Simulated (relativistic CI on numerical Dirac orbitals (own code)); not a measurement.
# Electric-dipole lines of No61+

Method of calculation: Dirac-Coulomb-Breit CI, orbitals from a KLI potential per configuration, model QED (radiative potential, 1s self-energy scaled to tabulated hydrogen-like ionisation energies), unscaled Slater integrals (own radial code, finite nucleus).

Configurations in the expansion (outside the closed core [Ar] 3d10): 4s2.4p6.4d5, 4s2.4p6.4d4.4f, 4s2.4p5.4d6, 4s2.4p5.4d5.4f, 4s.4p6.4d6, 4s.4p6.4d5.4f, 4s2.4p6.4d3.4f.5s, 4s2.4p6.4d4.5s, 4s2.4p6.4d4.5p, 4s2.4p6.4d4.5d, 4s2.4p5.4d5.5s, 4s2.4p6.4d4.5f, 4p6.4d6.4f, 4s2.4p6.4d3.5s.5p, 4s2.4p6.4d4.5g, 4s.4p6.4d4.4f.5s, 4s2.4p6.4d4.6s, 4p6.4d7, 4p5.4d8, 4p5.4d7.4f, 4s2.4p6.4d3.5s2, 4s2.4p6.4d2.4f.5s2, 4s2.4p5.4d3.4f.5s2, 4s.4p6.4d3.4f.5s2. Double excitations out of closed p, d and f shells are left out; levels of such configurations are missing from the list, as are those of other unlisted configurations, and high levels can miss mixing partners. These lack a partner that the ground configuration has and come out too high: 4s2.4p5.4d5.5s.

```csv
λ vac (Å),Lower,Upper,A (s⁻¹),E lower (eV),E upper (eV)
26.057,4s2.4p6.4d5 2D_5/2 [1],4s2.4p6.4d4.4f 2D°_5/2 [95],1.00e+13,0.000,475.812
26.101,4s2.4p6.4d5 6S_5/2 [2],4s2.4p6.4d4.4f 6P°_3/2 [233],5.44e+12,88.418,563.439
26.149,4s2.4p6.4d5 2D_5/2 [1],4s2.4p6.4d4.4f 2P°_3/2 [93],8.21e+12,0.000,474.138
26.251,4s2.4p6.4d5 4G_7/2 [3],4s2.4p6.4d4.4f 4D°_5/2 [247],6.90e+12,95.594,567.901
26.270,4s2.4p6.4d5 6S_5/2 [2],4s2.4p6.4d4.4f 4D°_5/2 [225],3.75e+12,88.418,560.383
26.275,4s2.4p6.4d5 2H_11/2 [4],4s2.4p6.4d4.4f 2H°_11/2 [248],4.54e+12,96.555,568.429
26.324,4s2.4p6.4d5 6S_5/2 [2],4s2.4p6.4d4.4f 4P°_5/2 [222],3.39e+12,88.418,559.417
26.344,4s2.4p6.4d5 2F_7/2 [8],4s2.4p6.4d4.4f 2G°_9/2 [272],3.04e+12,105.474,576.108
26.421,4s2.4p6.4d5 2G_9/2 [6],4s2.4p6.4d4.4f 2H°_9/2 [255],3.63e+12,100.227,569.491
26.448,4s2.4p6.4d5 2D_5/2 [1],4s2.4p6.4d4.4f 2F°_7/2 [88],7.28e+12,0.000,468.792
26.481,4s2.4p6.4d5 2G_9/2 [6],4s2.4p6.4d4.4f 2H°_11/2 [248],2.77e+12,100.227,568.429
26.502,4s2.4p6.4d5 2F_7/2 [8],4s2.4p6.4d4.4f 4G°_9/2 [264],2.71e+12,105.474,573.310
26.507,4s2.4p6.4d5 4D_3/2 [5],4s2.4p6.4d4.4f 2F°_5/2 [237],4.34e+12,97.112,564.850
26.674,4s2.4p6.4d5 2H_11/2 [4],4s2.4p6.4d4.4f 2I°_13/2 [227],5.77e+12,96.555,561.363
26.715,4s2.4p6.4d5 4G_7/2 [3],4s2.4p6.4d4.4f 4F°_9/2 [223],2.72e+12,95.594,559.687
26.716,4s2.4p6.4d5 4G_11/2 [13],4s2.4p6.4d4.4f 2K°_13/2 [393],3.74e+12,189.477,653.551
26.736,4s2.4p6.4d5 2H_11/2 [4],4s2.4p6.4d4.4f 4G°_11/2 [224],2.64e+12,96.555,560.283
26.867,4s2.4p6.4d5 2D_5/2 [7],4s2.4p6.4d4.4f 4F°_7/2 [236],3.23e+12,103.209,564.676
26.925,4s2.4p6.4d5 2I_13/2 [15],4s2.4p6.4d4.4f 2K°_15/2 [392],6.21e+12,193.000,653.482
26.950,4s2.4p6.4d5 2G_9/2 [6],4s2.4p6.4d4.4f 4G°_11/2 [224],2.95e+12,100.227,560.283
```

Terms are leading LS components. Brackets give the number of a level in order of energy, since labels repeat. The list gives strong lines, with weight on those to low levels, without lines whose two gauges differ by over a factor of 2.5, among the lowest 400 of 10805 levels, so that lines to higher ones, which can be the strongest, are missing. Levels whose partners in the same complex of configurations lie outside the list can be far off, and so can their lines. Rates are taken at the computed energies, electric ones in the length gauge.

At this charge energies of transitions that change n are usually good to better than 1 %, and those within a shell (Δn = 0) to a few per cent.

LS names give the leading component of a level, which can be under half, so a name can repeat, a term be missing and a line seem to break the LS rules.

Timing: the calculation behind this took 12 s of wall time on one thread of AMD EPYC 7R43 (Zen 3). The host was shared, so the time is rough.
